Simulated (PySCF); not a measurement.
The aim was a calculation of OSn, charge -1, doublet, geometry from GFN2-xTB (such geometries of metal compounds can be far from the true shape) (a state made from the parent by changing its charge; the spin is typed, not shown lowest) (all electrons, no relativity) (in this run its highest filled SCF level lies above zero, so its values depend strongly on the basis, on diffuse functions most of all) with M062X/STO-3G (PySCF).

PySCF was given this input:
```python
from pyscf import gto, scf, dft

mol = gto.M(
    atom='''
Sn   -0.000000   -0.000000   -0.266800
O     0.000000    0.000000    1.667501
''',
    basis='sto-3g',
    charge=-1,
    spin=1,
    verbose=4,
)

mf = dft.UKS(mol)
mf.xc = 'm062x'
mf.max_cycles = 200
mf.conv_tol = 1e-2
mf.kernel()
mf.analyze()
```

The log (banner, timings and long lists left out):

```
PySCF version 2.14.0

[INPUT] verbose = 4
[INPUT] num. atoms = 2
[INPUT] num. electrons = 59
[INPUT] charge = -1
[INPUT] spin (= nelec alpha-beta = 2S) = 1
[INPUT] symmetry False subgroup None
[INPUT] Mole.unit = angstrom
[INPUT] Symbol           X                Y                Z      unit          X                Y                Z       unit  Magmom
[...]
nuclear repulsion = 109.430168504281
number of shells = 14
number of NR pGTOs = 96
number of NR cGTOs = 32
basis = sto-3g
ecp = {}

******** <class 'pyscf.dft.uks.UKS'> ********
method = UKS
initial guess = minao
damping factor = 0
level_shift factor = 0
DIIS = <class 'pyscf.scf.diis.CDIIS'>
diis_start_cycle = 1
diis_space = 8
diis_damp = 0
SCF conv_tol = 0.01
SCF conv_tol_grad = None
SCF max_cycles = 50
direct_scf = True
direct_scf_tol = 1e-13
number electrons alpha = 30  beta = 29
XC library pyscf.dft.libxc version 7.1.2
    S. Lehtola, C. Steigemann, M. J. T. Oliveira, and M. A. L. Marques,  SoftwareX 7, 1–5 (2018)
XC functionals = m062x
    Y. Zhao and D. G. Truhlar,  Theor. Chem. Acc. 120, 215 (2008)
    Y. Zhao and D. G. Truhlar,  Theor. Chem. Acc. 120, 215 (2008)
radial grids:
    Treutler-Ahlrichs [JCP 102, 346 (1995); DOI:10.1063/1.469408] (M4) radial grids

becke partition: Becke, JCP 88, 2547 (1988); DOI:10.1063/1.454033
pruning grids: <function nwchem_prune>
grids dens level: 3
symmetrized grids: False
atomic radii adjust function: <function treutler_atomic_radii_adjust>
small_rho_cutoff = 0
<class 'pyscf.dft.uks.UKS'> does not have attributes  max_cycles
Set gradient conv threshold to 0.1
tot grids = 36040
init E= -6022.81436128906

cycle= 1 E= -6039.26512859951  delta_E= -16.5  |g|= 0.414  |ddm|= 1.67
cycle= 2 E= -6037.83644136721  delta_E= 1.43  |g|=  1.3  |ddm|= 2.29
cycle= 3 E= -6039.43467821726  delta_E= -1.6  |g|= 0.036  |ddm|= 1.84
cycle= 4 E= -6039.43585090899  delta_E= -0.00117  |g|= 0.00852  |ddm|= 0.0524
Extra cycle  E= -6039.43552520052  delta_E= 0.000326  |g|= 0.025  |ddm|= 0.0465
converged SCF energy = -6039.43552520052  <S^2> = 0.7510391  2S+1 = 2.0010388
**** SCF Summaries ****
Total Energy =                       -6039.435525200517077
Nuclear Repulsion Energy =             109.430168504281426
One-electron Energy =                -8594.700442491141075
Two-electron Energy =                 2445.834748786342516
Two-electron Coulomb Energy =         2616.658976173678639
DFT Exchange-Correlation Energy =     -170.824227387336293
**** MO energy ****
                             alpha | beta                alpha | beta
[...]
To work with the spin densities directly, `use mulliken_meta_spin()` only printing them here.

 ** Mulliken spin pop alpha/beta on meta-lowdin orthogonal AOs **
 ** Mulliken Spin Density (per AO)  **
spin_pop of  0 Sn 1s        0.00000
spin_pop of  0 Sn 2s        0.00000
spin_pop of  0 Sn 3s        0.00000
spin_pop of  0 Sn 4s        0.00001
spin_pop of  0 Sn 5s        0.00689
spin_pop of  0 Sn 2px       0.00000
spin_pop of  0 Sn 2py       0.00000
spin_pop of  0 Sn 2pz      -0.00000
spin_pop of  0 Sn 3px       0.00001
spin_pop of  0 Sn 3py       0.00000
spin_pop of  0 Sn 3pz       0.00000
spin_pop of  0 Sn 4px       0.00071
spin_pop of  0 Sn 4py       0.00018
spin_pop of  0 Sn 4pz       0.00000
spin_pop of  0 Sn 5px       0.60109
spin_pop of  0 Sn 5py       0.14137
spin_pop of  0 Sn 5pz      -0.00125
spin_pop of  0 Sn 3dxy     -0.00000
spin_pop of  0 Sn 3dyz      0.00000
spin_pop of  0 Sn 3dz^2    -0.00000
spin_pop of  0 Sn 3dxz      0.00000
spin_pop of  0 Sn 3dx2-y2   -0.00000
spin_pop of  0 Sn 4dxy     -0.00000
spin_pop of  0 Sn 4dyz      0.00003
spin_pop of  0 Sn 4dz^2    -0.00045
spin_pop of  0 Sn 4dxz      0.00042
spin_pop of  0 Sn 4dx2-y2   -0.00000
spin_pop of  1 O 1s       -0.00000
spin_pop of  1 O 2s        0.00336
spin_pop of  1 O 2px       0.22999
spin_pop of  1 O 2py       0.02621
spin_pop of  1 O 2pz      -0.00857
 ** Mulliken Spin Density (per atom)  **
spin density of  0 Sn =      0.74902
spin density of  1 O =      0.25098
 ** Mulliken pop alpha/beta on meta-lowdin orthogonal AOs **
 ** Mulliken pop       alpha | beta **
[...]
In total            30.00000 | 29.00000
 ** Mulliken atomic charges   ( Nelec_alpha | Nelec_beta ) **
charge of  0Sn =     -0.63886  (    25.69394     24.94492 )
charge of  1O =     -0.36114  (     4.30606      4.05508 )

WARN: System has nonzero charge -1; the dipole moment is origin-dependent.
Location of origin: [0. 0. 0.]

Dipole moment(X, Y, Z, Debye):  0.00000,  0.00000, -0.86356
```

What went wrong, and how is it mended?

mf.max_cycles is no attribute (max_cycle is), and conv_tol is loose. The run ends without an error, but with the wrong result: -6039.43553 Eh against -6039.43574 Eh for the correct input (0.136 kcal/mol). Signs: <S^2> 0.75 in place of 0.77. Mend: drop both lines.
```diff
 mf.xc = 'm062x'
-mf.max_cycles = 200
-mf.conv_tol = 1e-2
 mf.kernel()
```
